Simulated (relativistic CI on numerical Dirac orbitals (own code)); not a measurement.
# Radial parameters of Mt²⁺

Method of calculation: Dirac-Coulomb-Breit CI, KLI orbitals optimised for each configuration, model QED (radiative potential, 1s self-energy scaled to tabulated hydrogen-like ionisation energies), valence Slater integrals scaled by 0.85, P86 correlation energy added to each configuration (own radial code, finite nucleus).

Slater integrals F^k, G^k are unscaled and averaged over j, outside the closed core [Rn] 5f14; ζ comes from projecting the Hamiltonian with its Breit term on Σ l·s of the shell.

- 6d5 7s2: F^2(6d,6d) = 58503, F^4(6d,6d) = 39157, ζ(6d) = 6924.4 cm⁻¹; <r>(6d) = 1.805, <r^2>(6d) = 3.738 (bohr units).
- 6d6 7s: F^2(6d,6d) = 57723, F^4(6d,6d) = 38577, ζ(6d) = 6617.4, G^2(6d,7s) = 32797 cm⁻¹; <r>(6d) = 1.827, <r^2>(6d) = 3.833, <r>(7s) = 2.43, <r^2>(7s) = 6.588 (bohr units).
- 6d7: F^2(6d,6d) = 56937, F^4(6d,6d) = 37992, ζ(6d) = 6312.4 cm⁻¹; <r>(6d) = 1.849, <r^2>(6d) = 3.932 (bohr units).

Problem. Give the Racah parameters of the d shell in 6d5 7s2.

Solution. B = F²/49 − 5F⁴/441 = 750 cm⁻¹ and C = 35F⁴/441 = 3108 cm⁻¹; values fitted to spectra at such low charge are typically 15 to 30 % smaller.

In this model ζ of a weakly bound d, f or g electron outside closed shells comes out too small, for d by up to a factor of two or three and at times with the wrong sign; that of an outer p electron is too small as well.

For a near-neutral ion this model can misplace configurations by up to about 10,000 cm⁻¹ (more where the count of f electrons changes) and terms by 10 to 25 % of their spread. Rates follow the energies as ν³ (E1, M1) or ν⁵ (E2), so they and the lifetimes can be off by large factors. The fine structure of a lone outer electron comes out too small, for d and f at times inverted, and misplaced configurations move strength between like terms.

Averages of the first 10 configurations, taken without configuration mixing, which lowers the lowest level and can move excited configurations by several eV; other configurations of the list can lie among them:

```json
{"Configuration": "6d5 7s2", "Parity": "even", "States": "252", "Average energy above the lowest level (eV)": "6.4"}
{"Configuration": "6d6 7s", "Parity": "even", "States": "420", "Average energy above the lowest level (eV)": "5.5"}
{"Configuration": "6d7", "Parity": "even", "States": "120", "Average energy above the lowest level (eV)": "6.0"}
{"Configuration": "6d5 7s 7p", "Parity": "odd", "States": "3024", "Average energy above the lowest level (eV)": "15.8"}
{"Configuration": "6d6 7p", "Parity": "odd", "States": "1260", "Average energy above the lowest level (eV)": "15.5"}
{"Configuration": "6d4 7s2 7p", "Parity": "odd", "States": "1260", "Average energy above the lowest level (eV)": "17.3"}
{"Configuration": "6d6 7d", "Parity": "even", "States": "2100", "Average energy above the lowest level (eV)": "23.3"}
{"Configuration": "6d4 7s2 6f", "Parity": "odd", "States": "2940", "Average energy above the lowest level (eV)": "29.2"}
{"Configuration": "6d6 6f", "Parity": "odd", "States": "2940", "Average energy above the lowest level (eV)": "25.6"}
{"Configuration": "6d6 8s", "Parity": "even", "States": "420", "Average energy above the lowest level (eV)": "21.8"}
```

The calculation behind this took 3.1 s of wall time on one thread of Arm Neoverse V2. The host was shared with other jobs.
